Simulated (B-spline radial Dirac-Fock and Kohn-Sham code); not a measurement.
**Form factor and incoherent scattering function of No¹⁸⁺**

System: No¹⁸⁺, configuration [Xe] 4f14 5d10 5f4 6s2.

Method: Dirac-Fock densities. Computed with an atomic code on a B-spline grid. f₀ is the Fourier transform of the spherical electron density, S the Waller-Hartree incoherent function, and s = sin θ/λ. The electron scattering factor follows from the Mott-Bethe formula f_e = 0.023934 Å⁻¹·(Z − f₀)/s².

```
s (Å⁻¹)      f₀       S  f_e (Å)
      0  84.000   0.000        –
    0.1  82.772   1.131   46.021
   0.12  82.244   1.600   32.836
   0.15  81.292   2.421   22.028
   0.18  80.161   3.356   16.133
   0.21  78.869   4.375   12.553
   0.26  76.415   6.184    9.058
   0.31  73.668   8.039    7.056
   0.38  69.518  10.595    5.384
   0.46  64.628  13.391    4.227
   0.56  58.718  16.735    3.303
   0.68  52.374  20.599    2.569
   0.82  46.240  24.858    1.985
   0.99  40.420  29.601    1.504
    1.2  34.910  34.864    1.115
   1.45  29.700  40.139    0.823
   1.76  24.415  45.222    0.599
   2.13  19.595  50.055    0.435
   2.58  15.833  55.064    0.310
   3.12  13.319  60.177    0.218
   3.78  11.236  64.978    0.152
   4.58   8.954  68.964    0.106
   5.54   6.815  72.232    0.074
```

f₀ starts at the number of electrons, 84, and has fallen to half at s ≈ 0.94 Å⁻¹. The sum of ⟨r²⟩ over the electrons is 16.94 bohr². For an ion f_e diverges as s goes to zero, because of the net charge.
